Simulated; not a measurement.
The numbers below are computed, except where a source is named.
Question: Np14+, 79 electrons, occupied as [Xe] 4f14 5d10 6s1. Code: a radial shooting solver on a logarithmic mesh with Libxc functionals. Model: scalar-relativistic Kohn-Sham, PBE, spin-polarised, spherical densities, finite nucleus; open shells are filled with parallel spins first (spin-orbit coupling, left out, can overturn this in heavy ions); Fermi nuclear charge, rms radius 5.7436 fm. Some entries of the table are withheld. Estimate them.

orbital  occ.  eigenvalue (Ry)  <r> (bohr)
1s up       1        -8765.607     0.01344
1s down     1        -8765.599     0.01344
2s up       1        -1660.137     0.05640
2s down     1        -1660.132     0.05640
2p up       3        -1378.056     0.05269
2p down     3        -1378.052     0.05269
3s up       1        -433.7310      0.1455
3s down     1        -433.7263      0.1455
3p up       3        -355.5815      0.1500
3p down     3        -355.5769      0.1500
3d up       5        -288.6638      0.1365
3d down     5        -288.6594      0.1365
4s up       1        -124.0537      0.3146
4s down     1        -124.0466      0.3145
4p up       3        -98.49373      0.3391
4p down     3        -98.48578      0.3390
4d up       5        -73.08889      0.3514
4d down     5        -73.08000      0.3514
4f up       7        -46.33290      0.3461
4f down     7        -46.32387      0.3460
5s up       1        -40.67363      0.6473
5s down     1        -40.65489      0.6470
5p up       3        -32.57514      0.7228
5p down     3        -32.54963      0.7220
5d up       5        -24.00197      0.8229
5d down     5        -23.95879      0.8210
6s up       1              (1)       1.244
6s down     0              (2)       1.243

Answer: 
(1) 6s up eigenvalue (Ry): -18.23569
(2) 6s down eigenvalue (Ry): -18.12072

Timing: the calculation behind this needed 0.24 s on one thread (processor not recorded).
